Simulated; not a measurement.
Pm3+, 58 electrons, occupied as [Xe] 4f3 5f1 (not the ground configuration). All-electron calculation, Dirac Kohn-Sham, revPBE, spin-unpolarised, spherical densities, finite nucleus; open shells fill j = l - 1/2 first; Fermi nuclear charge, rms radius 4.962 fm. Program: a radial shooting solver on a logarithmic mesh with Libxc functionals.

Normalised radial functions P(r) = r R(r) (large component), r in bohr:

r	5p3/2	4f5/2	5f5/2
0.00208	0.0023	0.0000	0.0000
0.002819	0.0041	0.0000	0.0000
0.003851	0.0073	0.0000	0.0000
0.005219	0.0126	0.0000	0.0000
0.00713	0.0219	0.0000	0.0000
0.00974	0.0371	0.0000	0.0000
0.0132	0.0602	0.0001	0.0000
0.01803	0.0948	0.0002	0.0000
0.02444	0.1393	0.0006	0.0001
0.03339	0.1896	0.0019	0.0004
0.04525	0.2250	0.0054	0.0011
0.06182	0.2130	0.0149	0.0030
0.08446	0.1120	0.0385	0.0078
0.1145	-0.0770	0.0899	0.0183
0.1564	-0.2792	0.1949	0.0395
0.2119	-0.3119	0.3694	0.0746
0.2895	-0.0485	0.6201	0.1241
0.3924	0.3501	0.8803	0.1724
0.5361	0.4787	1.0573	0.1964
0.7323	0.0627	1.0432	0.1668
0.9925	-0.5783	0.8529	0.0774
1.356	-0.9337	0.5735	-0.0684
1.838	-0.7776	0.3122	-0.2430
2.511	-0.3792	0.1237	-0.4144
3.402	-0.1088	0.0343	-0.5173
4.648	-0.0154	0.0055	-0.4872
6.35	-0.0008	0.0004	-0.2861
8.606	0.0000	0.0000	-0.0975
11.76	0.0000	0.0000	-0.0141

5p3/2: eigenvalue -55.362 eV, 3 radial nodes at r = 0.102, 0.301, 0.755 bohr, <r> = 1.58 bohr, 90 % of the charge inside 2.27 bohr. 4f5/2: eigenvalue -43.740 eV, 0 radial nodes, <r> = 0.871 bohr, 90 % of the charge inside 1.45 bohr. 5f5/2: eigenvalue -11.743 eV, 1 radial node at r = 1.19 bohr, <r> = 4.21 bohr, 90 % of the charge inside 6.21 bohr.

Cost: the run behind this took 0.24 s on one thread (processor not recorded).
